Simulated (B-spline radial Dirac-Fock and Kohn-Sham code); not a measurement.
**Form factor and incoherent scattering function of Np⁸⁸⁺**

System: the Np⁸⁸⁺ ion in the configuration [He] 2s2 2p1.

Input file task.json (cfg lists n, l and occupation; rrms is the nuclear radius in fm):

```json
{"items": [{
  "Z": 93,
  "q": 88,
  "cfg": [[1, 0, 2], [2, 0, 2], [2, 1, 1]],
  "A": 237,
  "rrms": 5.7436,
  "do": ["scatter"],
  "s": [0.0, 0.05, 0.1, 0.15, 0.2, 0.25, 0.3, 0.35, 0.4, 0.45, 0.5, 0.6, 0.7, 0.8, 0.9, 1.0, 1.1, 1.2, 1.4, 1.6, 1.8, 2.0, 2.5, 3.0, 3.5, 4.0, 5.0, 6.0],
  "pz": [0, 0.1, 0.13, 0.18, 0.25, 0.33, 0.45, 0.6, 0.81, 1.1, 1.5, 2.0, 2.7, 3.6, 4.9, 6.6, 8.9, 12.0, 16.0, 22.0, 30.0],
  "hv_scatter": [1000, 2000, 10000, 30000, 50000, 100000, 200000, 500000]
}]}
```

Run with: `python xray_run.py task.json out`

Level of theory: Dirac-Fock orbitals of the configuration average with a finite nucleus; a radial B-spline solver. f₀ is the Fourier transform of the spherical electron density, S the Waller-Hartree incoherent function, and s = sin θ/λ. The electron scattering factor follows from the Mott-Bethe formula f_e = 0.023934 Å⁻¹·(Z − f₀)/s².

```
s (Å⁻¹)     f₀      S  f_e (Å)
      0  5.000  0.000        –
   0.05  5.000  0.000  842.479
    0.1  4.999  0.001  210.621
   0.15  4.998  0.003   93.610
    0.2  4.997  0.005   52.657
   0.25  4.995  0.008   33.701
    0.3  4.993  0.012   23.404
   0.35  4.991  0.016   17.195
    0.4  4.988  0.021   13.166
   0.45  4.984  0.026   10.403
    0.5  4.981  0.032    8.427
    0.6  4.972  0.046    5.852
    0.7  4.962  0.063    4.300
    0.8  4.951  0.082    3.293
    0.9  4.938  0.103    2.602
      1  4.923  0.127    2.108
    1.1  4.908  0.153    1.742
    1.2  4.890  0.181    1.464
    1.4  4.852  0.243    1.076
    1.6  4.808  0.314    0.825
    1.8  4.759  0.391    0.652
      2  4.705  0.475    0.528
    2.5  4.552  0.709    0.339
      3  4.377  0.966    0.236
    3.5  4.184  1.235    0.174
      4  3.980  1.504    0.133
      5  3.560  2.010    0.086
      6  3.153  2.438    0.060
```

f₀ starts at the number of electrons, 5. The sum of ⟨r²⟩ over the electrons is 0.01052 bohr². For an ion f_e diverges as s goes to zero, because of the net charge.

Values without a named source are computed, but for edge energies of neutral atoms, which are taken from tables.
